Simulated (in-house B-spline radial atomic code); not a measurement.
How numerical settings move a run on Rf3+, [Rn] 5f14 7s1. Computed with a B-spline radial code for spherical atoms: Dirac-Hartree-Fock, average of configuration, Fermi nucleus of rms radius 5.95324 fm.

Command:
```bash
python run_scf.py task.json out
```
Settings of the sound reference run:
```
Z                104
electrons        101
configuration    [Rn] 5f14 7s1
hamiltonian      dirac
method           hf
spin_polarised   False
nucleus          fermi
rms_radius       5.953235
mass_number      267
atomic_mass      267.1218
speed_of_light   137.036
knot_spacing     0.22
spline_order     8
gauss_points     12
box_radius       16.22
max_iterations   70
damping          0.5
damped_steps     3
diis_vectors     10
tolerance        1e-08
start            Thomas-Fermi
```

Run time, properties included: 2.7 s on 1 thread of Arm Neoverse N1, with other jobs on the host.

It converges in 10 iterations to -38691.233680 hartree, with 7s1/2 at -30.6964 eV. The other runs change the listed settings, some to values that make no sense; their results aren't properties of the atom or ion. Radii are in bohr (the nuclear one in fm), a minus after a letter asks for a j subshell, and «unchanged» means within 1e-8 hartree. The run stops when the residual is below 10 × tolerance × max(1, Z/10), or a noise floor if that is larger, and the energy moves by less than 1e-8 × √|E| hartree; so very loose and very tight tolerances often act alike.

| changed settings | outcome |
| --- | --- |
| electrons = 102, configuration = [Rn] 5f14 7s1 8p-1, max_iterations = 50 | converged in 10 iterations to -38691.5561 hartree, a different physical problem (warning: 8p1/2 reaches the box edge) |
| box_radius = 2.43 | converged in 10 iterations, energy +3.78e+00 hartree from the reference, 7s1/2 level +6.1e+01 eV (the program warns: 7s1/2 has a positive eigenvalue: unbound, held by the box; 5p1/2 reaches the box edge) |
| knot_spacing = 0.4 | converged in 10 iterations, energy +6.13e-02 hartree from the reference, 7s1/2 level +1.7e-03 eV |
| knot_spacing = 0.15 | converged in 10 iterations, energy -6.01e-07 hartree from the reference |
| first_knot = 0.00288, max_iterations = 5, damped_steps = 1 | not converged after 5 iterations, last residual 5.6e-04, last energy +1.60e+01 hartree from the reference |
| box_radius = 0.65 | converged in 8 iterations, energy +2.04e+03 hartree from the reference, 7s1/2 level +6.0e+03 eV (the program warns: 7s1/2 has a positive eigenvalue: unbound, held by the box; 5s1/2 has a positive eigenvalue: unbound, held by the box) |
| diis_vectors = 0 | converged in 21 iterations, energy unchanged, 7s1/2 level -3.2e-06 eV |
| diis_vectors = 1 | not converged after 70 iterations, last residual 9.1e-04, last energy +2.59e-05 hartree from the reference |
| knot_spacing = 0.1 | converged in 10 iterations, energy +5.55e-07 hartree from the reference |
| diis_vectors = 20 | converged in 10 iterations, energy unchanged |
| knot_spacing = 0.75 | converged in 10 iterations, energy +1.23e+02 hartree from the reference, 7s1/2 level +2.0e+00 eV (the program warns: 7s1/2 reaches the box edge; 3s1/2 reaches the box edge) |
| knot_spacing = 1.4 | converged in 9 iterations, energy +1.38e+03 hartree from the reference, 7s1/2 level +5.3e+00 eV (the program warns: 7s1/2 reaches the box edge; 3s1/2 reaches the box edge) |
| knot_spacing = 0.55 | converged in 10 iterations, energy +1.02e+01 hartree from the reference, 7s1/2 level +3.7e-01 eV (the program warns: 4s1/2 reaches the box edge; 5s1/2 reaches the box edge) |
| knot_spacing = 1 | converged in 9 iterations, energy +1.17e+03 hartree from the reference, 7s1/2 level +5.6e+00 eV (the program warns: 7s1/2 reaches the box edge; 2s1/2 reaches the box edge) |
| electrons = 102, configuration = [Rn] 5f14 7s1 1f1, max_iterations = 60 | stopped with error: there is no 1f shell |
| diis_vectors = 2 | converged in 12 iterations, energy unchanged, 7s1/2 level +2.6e-06 eV |
| method = tpss,tpss | stopped with error: meta-GGAs are not served with the Dirac Hamiltonian |
| knot_spacing = 0.75, spline_order = 5, max_iterations = 50, start = bare nucleus | converged in 12 iterations, energy +1.49e+02 hartree from the reference, 7s1/2 level -3.2e+00 eV (the program warns: 5p3/2 reaches the box edge; 5d5/2 reaches the box edge) |

(1) What happens with box_radius = 8.11?

(2) What happens with box_radius = 0.97?

(3) What happens with box_radius = 3.24?

(4) What happens with box_radius = 4.87?

Answers

(1) Converged in 10 iterations, energy +5.43e-05 hartree from the reference, 7s1/2 level +1.4e-03 eV (the program warns: 7s1/2 reaches the box edge).

(2) Converged in 9 iterations, energy +4.10e+02 hartree from the reference, 7s1/2 level +1.8e+03 eV (the program warns: 7s1/2 has a positive eigenvalue: unbound, held by the box; 5p3/2 has a positive eigenvalue: unbound, held by the box).

(3) Converged in 10 iterations, energy +6.45e-01 hartree from the reference, 7s1/2 level +1.4e+01 eV (the program warns: 7s1/2 reaches the box edge; 5d3/2 reaches the box edge).

(4) Converged in 10 iterations, energy +3.50e-02 hartree from the reference, 7s1/2 level +9.2e-01 eV (the program warns: 7s1/2 reaches the box edge; 6s1/2 reaches the box edge).
